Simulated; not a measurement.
Reactions of CH9NSSi2 (`CS[SiH2][SiH2]N`).

Computed with an electronic-structure code on PBE0-D4/def2-TZVP structures; ΔE is electronic, products minus reactants. CCSD(T)/CBS is the MP2 limit (def2-TZVPP, def2-QZVPP) plus CCSD(T) − MP2 in def2-TZVPP, frozen cores. This one scheme is used for every species. DFT in def2-TZVPP. For Se outer-core shells are correlated without core-valence functions, which leaves a few kJ/mol of doubt a bond. Scalar relativity is left out up to krypton. One conformer a species, not always the lowest.

| reaction | CCSD(T)/CBS(def2) (kcal/mol) |
| --- | --- |
| `CS[SiH2][SiH2]N` + `N[Si](O)(F)F` → `N[SiH2]O[Si](N)(F)F` + `CS[SiH3]` | -30.9 |
| `CS[SiH2][SiH2]N` + `N[SiH](O)O` → `N[SiH2]O[SiH](N)O` + `CS[SiH3]` | -31.2 |
| `CS[SiH2][SiH2]N` + CH₃OH → `CO[SiH2][SiH2]N` + CH₃SH | -4.3 |
| `CS[SiH2][SiH2]N` + H₂Se → `CS[SiH2][SeH]` + `N[SiH3]` | -16.1 |
| `CS[SiH2][SiH2]N` + `BNC` → `BN(C)[SiH2]N` + `CS[SiH3]` | ? |
| `CS[SiH2][SiH2]N` + `[SiH3][SeH]` → `N[SiH2][Se][SiH3]` + `CS[SiH3]` | -19.0 |
| `CS[SiH2][SiH2]N` + `CC` → `CC[SiH2]SC` + `N[SiH3]` | ? |
| `CS[SiH2][SiH2]N` + H₂O → `CS[SiH2]O` + `N[SiH3]` | -22.9 |

**Question.** Fill in the missing values. (Estimate.)

**Answer.** The calculation gave: `CS[SiH2][SiH2]N` + `BNC` → `BN(C)[SiH2]N` + `CS[SiH3]`: -11.9 kcal/mol; `CS[SiH2][SiH2]N` + `CC` → `CC[SiH2]SC` + `N[SiH3]`: +1.2 kcal/mol.

Largest T1 diagnostic: 0.012, for `BNC`.

Wall times of runs on species here (3 to 15 atoms): PBE0-D4/def2-TZVPP single point (20 runs), 0.2 to 6 s each on 2 to 4 threads, plus one NVIDIA H100 GPU for 4 of the runs; PBE0-D4/def2-TZVP vibrational analysis (12 runs), 0.8 s to 3 min each on 2 to 4 threads. They ran on various AMD EPYC, Arm Neoverse and Intel Xeon processors (where recorded). Some hosts and some GPUs were shared, and the program was a development build.
